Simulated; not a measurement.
The first iterations of a band of CH₆AlO₂ (10 atoms, charge 0, multiplicity 2).

All numbers below come from UKS B3LYP-D4/cc-pVDZ.

```
movable images  : 9
climbing image  : yes
spring          : 5.0 eV/Å²
optimiser       : quadratic models (default)
start path      : through a guess of the saddle point
force threshold : 0.05 eV/Å
iteration limit : 60
end points      : relaxed
```

First end point:

```xyz
10
Properties=species:S:1:pos:R:3
Al -0.037 0.254 0.407
H -0.349 1.793 0.644
O 1.616 -0.182 0.088
H 1.820 -1.038 -0.310
O -1.246 -0.910 -0.065
H -2.183 -0.683 -0.081
C 0.036 -0.232 2.813
H -0.588 -1.126 2.730
H 1.122 -0.348 2.832
H -0.401 0.673 3.239
```

Last end point:

```xyz
10
Properties=species:S:1:pos:R:3
Al -0.444 0.260 -0.693
H 0.948 0.384 2.114
O 1.292 0.210 -0.611
H 1.735 -0.592 -0.296
O -1.339 -1.138 -0.153
H -2.305 -1.148 -0.182
C 0.169 0.121 2.846
H -0.569 -0.541 2.369
H 0.629 -0.395 3.701
H -0.326 1.039 3.199
```

| iteration | highest image above the first end (eV) | largest band force component (eV/Å) |
| --- | --- | --- |
| 1 | 2.435 | 15.881 |
| 2 | 0.795 | 5.120 |
| 3 | 0.637 | 5.443 |
| 4 | 0.575 | 0.897 |
| 5 | 0.445 | 0.961 |
| 6 | 0.428 | 0.590 |
| 7 | 0.432 | 1.249 |
| 8 | 0.394 | 0.487 |
| 9 | 0.442 | 0.605 |

Q: Does the band converge within its limit, and where does its top end?

A: The forces met the threshold. It ended after 29 iterations with the highest image 0.499 eV above the first end. A vibrational analysis at the climbing image gives one clearly imaginary mode, 518i cm⁻¹: a first-order saddle point.

Time of the run: 6 min on 4 threads of Arm Neoverse V2 (shared host), peak memory 0.24 GiB.
